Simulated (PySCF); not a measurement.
PySCF input for B(H)(NCO)(OMe) (C2H4BNO2), SMILES O(BN=C=O)C, PBE/def2-TZVP. Geometry: B3LYP-D3(BJ)/def2-SVP. This is a generated structure with no PubChem entry under its InChIKey; it may be hypothetical. The values are those of a single conformer.

```python
import numpy as np
from pyscf import gto, scf, dft, lo
from pyscf.data import radii
from pyscf.prop.polarizability import rks as pol

mol = gto.M(
    atom='''
    B    -0.55758045    0.55766966   -0.00000000
    H    -1.73244261    0.84567402    0.00000000
    N    -0.15462156   -0.80824057    0.00000000
    C     0.01396251   -1.99292691    0.00000000
    O     0.19843038   -3.15036150   -0.00000000
    O     0.39525391    1.50642477    0.00000000
    C     0.10661691    2.89037295    0.00000000
    H     0.55449410    3.35386958   -0.89299627
    H     0.55449410    3.35386959    0.89299627
    H    -0.97924333    3.08274004    0.00000000
    ''',
    basis='def2-TZVP',
    charge=0,
    spin=0,
    symmetry=True,
    max_memory=1600,
    verbose=4,
)
mf = dft.RKS(mol, xc='pbe').density_fit(auxbasis='def2-universal-jkfit')
mf.grids.level = 3
mf.conv_tol = 1e-10
mf.max_cycle = 100
mf.kernel()
mf.analyze()

# [left out here: the lines that compute and print the populations, bond orders and multipoles]
```

Output:

```
PySCF version 2.14.0

[INPUT] verbose = 4
[INPUT] num. atoms = 10
[INPUT] num. electrons = 44
[INPUT] charge = 0
[INPUT] spin (= nelec alpha-beta = 2S) = 0
[INPUT] symmetry True subgroup None
[INPUT] Mole.unit = angstrom
[INPUT] Symbol           X                Y                Z      unit          X                Y                Z       unit  Magmom
[INPUT]  1 B     -0.557580450000   0.557669660000   0.000000000000 AA   -1.053674342912   1.053842925379   0.000000000000 Bohr   0.0
[INPUT]  2 H     -1.732442610000   0.845674020000   0.000000000000 AA   -3.273842059427   1.598092288460   0.000000000000 Bohr   0.0
[INPUT]  3 N     -0.154621560000  -0.808240570000   0.000000000000 AA   -0.292192401353  -1.527353320062   0.000000000000 Bohr   0.0
[INPUT]  4 C      0.013962510000  -1.992926910000   0.000000000000 AA    0.026385319912  -3.766086046176   0.000000000000 Bohr   0.0
[INPUT]  5 O      0.198430380000  -3.150361500000   0.000000000000 AA    0.374979072993  -5.953320428374   0.000000000000 Bohr   0.0
[INPUT]  6 O      0.395253910000   1.506424770000   0.000000000000 AA    0.746921639563   2.846730242561   0.000000000000 Bohr   0.0
[INPUT]  7 C      0.106616910000   2.890372950000   0.000000000000 AA    0.201476760147   5.462013273351   0.000000000000 Bohr   0.0
[INPUT]  8 H      0.554494100000   3.353869580000  -0.892996270000 AA    1.047841986687   6.337894963710  -1.687518380558 Bohr   0.0
[INPUT]  9 H      0.554494100000   3.353869590000   0.892996270000 AA    1.047841986687   6.337894982607   1.687518380558 Bohr   0.0
[INPUT] 10 H     -0.979243330000   3.082740040000   0.000000000000 AA   -1.850501703007   5.825534388831   0.000000000000 Bohr   0.0

nuclear repulsion = 192.78664810963
point group symmetry = Cs
symmetry origin: [-3.00638252e-09 -2.57689918e-09  0.00000000e+00]
symmetry axis x: [1.00000000e+00 3.86874731e-10 1.34454867e-20]
symmetry axis y: [ 3.86874731e-10 -1.00000000e+00 -4.27768255e-11]
[...]
MO #177 (A' #119), energy= 5.01095682111866 occ= 0
MO #178 (A' #120), energy= 5.03916521527199 occ= 0
MO #179 (A" #59), energy= 5.17905411406414 occ= 0
MO #180 (A' #121), energy= 5.21381184446387 occ= 0
MO #181 (A" #60), energy= 5.43102522185822 occ= 0
MO #182 (A' #122), energy= 5.50658337267031 occ= 0
MO #183 (A" #61), energy= 5.51134766365381 occ= 0
MO #184 (A' #123), energy= 5.53026973436285 occ= 0
MO #185 (A" #62), energy= 5.59767091279744 occ= 0
MO #186 (A' #124), energy= 5.61642273493813 occ= 0
MO #187 (A' #125), energy= 5.64812155606234 occ= 0
MO #188 (A" #63), energy= 5.71302287945797 occ= 0
MO #189 (A' #126), energy= 5.85037416519757 occ= 0
MO #190 (A' #127), energy= 6.1012250922007 occ= 0
MO #191 (A' #128), energy= 6.1257329566841 occ= 0
MO #192 (A" #64), energy= 6.15858329737025 occ= 0
MO #193 (A' #129), energy= 6.16582633265278 occ= 0
MO #194 (A" #65), energy= 6.42651717364689 occ= 0
MO #195 (A" #66), energy= 6.44055820264458 occ= 0
MO #196 (A' #130), energy= 6.48799255407815 occ= 0
MO #197 (A' #131), energy= 6.56643550076739 occ= 0
MO #198 (A" #67), energy= 6.70868401355803 occ= 0
MO #199 (A' #132), energy= 6.71707701456687 occ= 0
MO #200 (A" #68), energy= 6.71948738064079 occ= 0
MO #201 (A' #133), energy= 6.90340447998618 occ= 0
MO #202 (A' #134), energy= 7.06021820495084 occ= 0
MO #203 (A' #135), energy= 7.15846096977435 occ= 0
MO #204 (A' #136), energy= 7.19575873824702 occ= 0
MO #205 (A' #137), energy= 15.2860785237454 occ= 0
MO #206 (A' #138), energy= 22.0367911595971 occ= 0
MO #207 (A' #139), energy= 23.7564866931474 occ= 0
MO #208 (A' #140), energy= 32.6671247941769 occ= 0
MO #209 (A' #141), energy= 43.3754784793225 occ= 0
MO #210 (A' #142), energy= 43.7924975909507 occ= 0
 ** Mulliken pop on meta-lowdin orthogonal AOs  **
 ** Mulliken pop  **
pop of  0 B 1s            1.99958
pop of  0 B 2s            0.77063
pop of  0 B 3s            0.00622
pop of  0 B 4s            0.00045
pop of  0 B 5s            0.00080
pop of  0 B 2px           0.84305
pop of  0 B 2py           0.66551
pop of  0 B 2pz           0.46071
pop of  0 B 3px           0.01414
pop of  0 B 3py           0.00987
pop of  0 B 3pz           0.00273
pop of  0 B 4px           0.00123
pop of  0 B 4py           0.00298
pop of  0 B 4pz           0.00023
pop of  0 B 3dxy          0.00320
pop of  0 B 3dyz          0.00338
pop of  0 B 3dz^2         0.00101
pop of  0 B 3dxz          0.00123
pop of  0 B 3dx2-y2       0.00227
pop of  0 B 4dxy          0.00015
pop of  0 B 4dyz          0.00015
pop of  0 B 4dz^2         0.00012
pop of  0 B 4dxz          0.00015
pop of  0 B 4dx2-y2       0.00089
pop of  0 B 4f-3          0.00029
pop of  0 B 4f-2          0.00002
pop of  0 B 4f-1          0.00059
pop of  0 B 4f+0          0.00027
pop of  0 B 4f+1          0.00045
pop of  0 B 4f+2          0.00007
pop of  0 B 4f+3          0.00046
pop of  1 H 1s            1.00346
pop of  1 H 2s            0.00357
pop of  1 H 3s            0.00141
pop of  1 H 2px           0.00112
pop of  1 H 2py           0.00023
pop of  1 H 2pz           0.00000
pop of  2 N 1s            1.99988
pop of  2 N 2s            1.17263
pop of  2 N 3s            0.00588
pop of  2 N 4s            0.00100
pop of  2 N 5s            0.00010
pop of  2 N 2px           1.41497
pop of  2 N 2py           1.23751
pop of  2 N 2pz           1.39164
pop of  2 N 3px           0.00604
pop of  2 N 3py           0.00295
pop of  2 N 3pz           0.00353
pop of  2 N 4px           0.00045
pop of  2 N 4py           0.00158
pop of  2 N 4pz           0.00020
pop of  2 N 3dxy          0.00141
pop of  2 N 3dyz          0.00045
pop of  2 N 3dz^2         0.00145
pop of  2 N 3dxz          0.00004
pop of  2 N 3dx2-y2       0.00390
pop of  2 N 4dxy          0.00028
pop of  2 N 4dyz          0.00015
pop of  2 N 4dz^2         0.00011
pop of  2 N 4dxz          0.00004
pop of  2 N 4dx2-y2       0.00029
pop of  2 N 4f-3          0.00115
pop of  2 N 4f-2          0.00009
pop of  2 N 4f-1          0.00070
pop of  2 N 4f+0          0.00031
pop of  2 N 4f+1          0.00007
pop of  2 N 4f+2          0.00046
pop of  2 N 4f+3          0.00098
pop of  3 C 1s            1.99985
pop of  3 C 2s            0.79192
pop of  3 C 3s            0.01369
pop of  3 C 4s            0.00165
pop of  3 C 5s            0.00037
pop of  3 C 2px           0.90128
pop of  3 C 2py           0.91641
pop of  3 C 2pz           0.86666
pop of  3 C 3px           0.00519
pop of  3 C 3py           0.01974
pop of  3 C 3pz           0.00475
pop of  3 C 4px           0.00029
pop of  3 C 4py           0.00172
pop of  3 C 4pz           0.00004
pop of  3 C 3dxy          0.00579
pop of  3 C 3dyz          0.00522
pop of  3 C 3dz^2         0.00050
pop of  3 C 3dxz          0.00015
pop of  3 C 3dx2-y2       0.00200
pop of  3 C 4dxy          0.00029
pop of  3 C 4dyz          0.00030
pop of  3 C 4dz^2         0.00005
pop of  3 C 4dxz          0.00001
pop of  3 C 4dx2-y2       0.00016
pop of  3 C 4f-3          0.00283
pop of  3 C 4f-2          0.00008
pop of  3 C 4f-1          0.00184
pop of  3 C 4f+0          0.00053
pop of  3 C 4f+1          0.00013
pop of  3 C 4f+2          0.00082
pop of  3 C 4f+3          0.00170
pop of  4 O 1s            1.99993
pop of  4 O 2s            1.66346
pop of  4 O 3s            0.01038
pop of  4 O 4s            0.00056
pop of  4 O 5s            0.00007
pop of  4 O 2px           1.59196
pop of  4 O 2py           1.48095
pop of  4 O 2pz           1.54684
pop of  4 O 3px           0.00403
pop of  4 O 3py           0.00275
pop of  4 O 3pz           0.00368
pop of  4 O 4px           0.00018
pop of  4 O 4py           0.00051
pop of  4 O 4pz           0.00014
pop of  4 O 3dxy          0.00393
pop of  4 O 3dyz          0.00340
pop of  4 O 3dz^2         0.00258
pop of  4 O 3dxz          0.00009
pop of  4 O 3dx2-y2       0.00739
pop of  4 O 4dxy          0.00018
pop of  4 O 4dyz          0.00012
pop of  4 O 4dz^2         0.00019
pop of  4 O 4dxz          0.00000
pop of  4 O 4dx2-y2       0.00053
pop of  4 O 4f-3          0.00051
pop of  4 O 4f-2          0.00001
pop of  4 O 4f-1          0.00033
pop of  4 O 4f+0          0.00008
pop of  4 O 4f+1          0.00002
pop of  4 O 4f+2          0.00013
pop of  4 O 4f+3          0.00030
pop of  5 O 1s            1.99993
pop of  5 O 2s            1.53836
pop of  5 O 3s            0.00319
pop of  5 O 4s            0.00082
pop of  5 O 5s            0.00003
pop of  5 O 2px           1.75642
pop of  5 O 2py           1.31431
pop of  5 O 2pz           1.67446
pop of  5 O 3px           0.00385
pop of  5 O 3py           0.00436
pop of  5 O 3pz           0.00208
pop of  5 O 4px           0.00037
pop of  5 O 4py           0.00011
pop of  5 O 4pz           0.00026
pop of  5 O 3dxy          0.00306
pop of  5 O 3dyz          0.00016
pop of  5 O 3dz^2         0.00224
pop of  5 O 3dxz          0.00180
pop of  5 O 3dx2-y2       0.00153
pop of  5 O 4dxy          0.00027
pop of  5 O 4dyz          0.00002
pop of  5 O 4dz^2         0.00028
pop of  5 O 4dxz          0.00012
pop of  5 O 4dx2-y2       0.00006
pop of  5 O 4f-3          0.00033
pop of  5 O 4f-2          0.00004
pop of  5 O 4f-1          0.00022
pop of  5 O 4f+0          0.00013
pop of  5 O 4f+1          0.00013
pop of  5 O 4f+2          0.00004
pop of  5 O 4f+3          0.00038
pop of  6 C 1s            1.99985
pop of  6 C 2s            1.02380
pop of  6 C 3s            0.00341
pop of  6 C 4s            0.00121
pop of  6 C 5s            0.00009
pop of  6 C 2px           1.13668
pop of  6 C 2py           0.78724
pop of  6 C 2pz           1.15400
pop of  6 C 3px           0.00415
pop of  6 C 3py           0.00614
pop of  6 C 3pz           0.00294
pop of  6 C 4px           0.00030
pop of  6 C 4py           0.00068
pop of  6 C 4pz           0.00030
pop of  6 C 3dxy          0.00175
pop of  6 C 3dyz          0.00254
pop of  6 C 3dz^2         0.00151
pop of  6 C 3dxz          0.00074
pop of  6 C 3dx2-y2       0.00214
pop of  6 C 4dxy          0.00030
pop of  6 C 4dyz          0.00005
pop of  6 C 4dz^2         0.00013
pop of  6 C 4dxz          0.00010
pop of  6 C 4dx2-y2       0.00011
pop of  6 C 4f-3          0.00036
pop of  6 C 4f-2          0.00005
pop of  6 C 4f-1          0.00062
pop of  6 C 4f+0          0.00001
pop of  6 C 4f+1          0.00072
pop of  6 C 4f+2          0.00004
pop of  6 C 4f+3          0.00037
pop of  7 H 1s            0.86454
pop of  7 H 2s            0.00475
pop of  7 H 3s            0.00276
pop of  7 H 2px           0.00021
pop of  7 H 2py           0.00020
pop of  7 H 2pz           0.00050
pop of  8 H 1s            0.86454
pop of  8 H 2s            0.00475
pop of  8 H 3s            0.00276
pop of  8 H 2px           0.00021
pop of  8 H 2py           0.00020
pop of  8 H 2pz           0.00050
pop of  9 H 1s            0.88019
pop of  9 H 2s            0.00457
pop of  9 H 3s            0.00269
pop of  9 H 2px           0.00074
pop of  9 H 2py           0.00018
pop of  9 H 2pz           0.00007
 [note: PySCF takes these on meta-Lowdin orbitals]
 ** Mulliken atomic charges  **
charge of    0B =      0.20722
charge of    1H =     -0.00980
charge of    2N =     -0.25021
charge of    3C =      0.45408
charge of    4O =     -0.32526
charge of    5O =     -0.30936
charge of    6C =     -0.13233
charge of    7H =      0.12705
charge of    8H =      0.12705
charge of    9H =      0.11157
Dipole moment(X, Y, Z, Debye): -0.59075,  3.13964,  0.00000
Mulliken charges [ 0.0572 -0.0151 -0.0184  0.1415 -0.1777 -0.1751 -0.1878  0.1332  0.1332
  0.109 ] spin [0. 0. 0. 0. 0. 0. 0. 0. 0. 0.]
lowdin charges [-0.6653  0.061   0.2983 -0.3186  0.205   0.3784 -0.3083  0.1167  0.1167
  0.1162] spin [0. 0. 0. 0. 0. 0. 0. 0. 0. 0.]
meta_lowdin charges [ 0.2072 -0.0098 -0.2502  0.4541 -0.3253 -0.3094 -0.1323  0.127   0.127
  0.1116] spin [0. 0. 0. 0. 0. 0. 0. 0. 0. 0.]
IAO charges [ 0.273  -0.0181 -0.3212  0.4963 -0.334  -0.3346 -0.2141  0.1572  0.1572
  0.1384] spin [0. 0. 0. 0. 0. 0. 0. 0. 0. 0.]
bond order B1-H2: Mayer 0.999, Wiberg (Lowdin) 0.877
bond order B1-N3: Mayer 1.144, Wiberg (Lowdin) 1.504
bond order B1-C4: Mayer 0.071, Wiberg (Lowdin) 0.360
bond order N3-C4: Mayer 2.117, Wiberg (Lowdin) 2.352
bond order N3-O5: Mayer 0.211, Wiberg (Lowdin) 0.299
bond order C4-O5: Mayer 2.121, Wiberg (Lowdin) 2.825
bond order B1-O6: Mayer 1.378, Wiberg (Lowdin) 1.941
bond order N3-O6: Mayer -0.023, Wiberg (Lowdin) 0.116
bond order B1-C7: Mayer 0.040, Wiberg (Lowdin) 0.282
bond order O6-C7: Mayer 0.938, Wiberg (Lowdin) 1.400
bond order C7-H8: Mayer 0.964, Wiberg (Lowdin) 0.934
bond order C7-H9: Mayer 0.964, Wiberg (Lowdin) 0.934
bond order C7-H10: Mayer 0.959, Wiberg (Lowdin) 0.916
dipole / D [-0.5907  3.1396  0.    ] traceless quadrupole (Buckingham) / D A [[-1.3586  0.7844  0.    ]
 [ 0.7844 -0.4682  0.    ]
 [ 0.      0.      1.8269]]
ESP charges [ 0.6294 -0.1454 -0.661   0.6948 -0.3795 -0.2389 -0.3253  0.155   0.155
  0.1156]
Isotropic polarizability 55.5164060998
Polarizability anisotropy 52.9874227642
```

The run converged.

Cost: about 70 core-seconds (a rough figure).
